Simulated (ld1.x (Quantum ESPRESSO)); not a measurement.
## Scattering properties, RRKJ potential for cerium (Ce)

- Element: Ce (Z = 58)
- Generator: ld1.x (Quantum ESPRESSO) 7.5
- Type: norm-conserving RRKJ (Kleinman–Bylander form)
- Functional: PBE
- Relativity: fully relativistic
- Frozen core: [Kr] 4d10
- Valence charge: 12
- Reference configuration: 4f1 5s2 5p6 5d1 6s1.5 6p0 (charge +0.5)
- Partial waves: 5p (bound): rc 2.20 bohr; 5d (bound): rc 2.25 bohr; 4f (bound): rc 1.30 bohr; 5s (bound): rc 1.55 bohr
- Local potential: the s channel
- Core correction: none

Open shells are filled in proportion to 2j + 1 (rel_dist='average').

Occupied shells without a wave of their own: 6s. They enter only through the test configuration that unscreens the potential.

The phase is arctan(r·u′/u) with u = r·R(r), unwrapped; energies in Ry, scanned from -5 to 5 Ry. A pole is an energy at which the radial function vanishes at the test radius. The pseudo phase is shifted by a multiple of π to meet the all-electron one at the reference energy, and phase errors are pseudo minus all-electron; the curves can meet again beyond the range given. Levels narrower than the energy grid can be missing from the lists of poles.

```tsv
channel	radius (bohr)	reference energy (Ry)	poles, all-electron	poles, pseudo	unbroken range about the reference energy with phases within 0.05 rad	phase error 1 Ry above the reference energy (rad)
s	2.45	-3.19	-2.74	-2.74	below 0.6	-0.001
p1/2	2.45	-2.05	-1.33	-1.33	below 2.2	-0.001
p3/2	2.45	-1.85	-0.99	-0.99	below 2.0	-0.001
d3/2	2.45	-0.43	1.48	1.46	below 4.5	-0.001
d5/2	2.45	-0.41	1.56	1.53	below 4.5	-0.002
f5/2	2.45	-0.62	-0.47, 4.92	-0.47	below 1.2	+0.011
f7/2	2.45	-0.59	-0.44, 4.95	-0.44	below 1.2	+0.011
```

A Bessel basis up to 400 Ry misses an occupied level by 0.63 Ry, so cutoffs and ghosts were not judged.

Phases in the f5/2 channel:

```tsv
E (Ry)	all-electron	pseudo
-5.00	1.393	1.393
-4.74	1.389	1.389
-4.48	1.383	1.384
-4.22	1.378	1.378
-3.96	1.372	1.372
-3.70	1.365	1.366
-3.44	1.358	1.359
-3.18	1.350	1.350
-2.92	1.341	1.341
-2.66	1.330	1.330
-2.40	1.317	1.317
-2.14	1.301	1.302
-1.88	1.281	1.282
-1.62	1.254	1.255
-1.36	1.211	1.213
-1.10	1.129	1.132
-0.84	0.823	0.828
-0.58	-1.316	-1.316
-0.32	-1.702	-1.699
-0.06	-1.806	-1.801
0.20	-1.873	-1.865
0.46	-1.936	-1.923
0.72	-2.008	-1.988
0.98	-2.103	-2.069
1.24	-2.240	-2.181
1.50	-2.458	-2.347
1.76	-2.818	-2.610
2.02	-3.329	-3.014
2.28	-3.803	-3.497
2.54	-4.110	-3.887
2.80	-4.294	-4.138
3.06	-4.411	-4.295
3.32	-4.491	-4.399
3.58	-4.549	-4.472
3.84	-4.594	-4.526
4.10	-4.630	-4.568
4.36	-4.660	-4.602
4.62	-4.686	-4.630
4.88	-4.709	-4.653
```

The calculation behind this took 4.8 s (wall time) on one thread (processor not recorded).
